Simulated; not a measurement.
The gradient vanishes at this geometry of B2Br4.

```xyz
6

B      0.0000    -0.4773    -1.3659
B      0.0000    -0.4773     1.3659
Br     0.0000     0.4645    -3.0197
Br     0.0000     0.4645     3.0197
Br     1.5388    -0.1601     0.0000
Br    -1.5388    -0.1601     0.0000
```
Charge 0, spin multiplicity 1.

### Question
Is this stationary point a minimum or a saddle point for PBE0-D3(BJ)/def2-TZVP, restricted? Give the evidence from the Hessian.

### Answer
First-order saddle, 418i cm⁻¹. Modes (cm⁻¹): 418i, 50, 86, 116, 173, 186 (the lowest ones). The lowest imaginary mode moves mainly B1, B2. Stepping along it and relaxing lowers the energy by 89.4 kcal/mol: the atoms rearrange to a network that is three-dimensional, 7 bonds (2 B with 4 neighbours, 2 Br with 1 neighbour, 2 Br with 2 neighbours), and the point group is then C2v (first-order saddle, 313i cm⁻¹). A further push along that mode leads 30.6 kcal/mol lower still, to a very flat minimum (lowest mode 20 cm⁻¹) (three-dimensional, 5 bonds (2 B with 3 neighbours, 4 Br with 1 neighbour) BrB(Br)B(Br)Br; D2d). The finite-difference Hessian keeps the D3 coordination weights fixed.
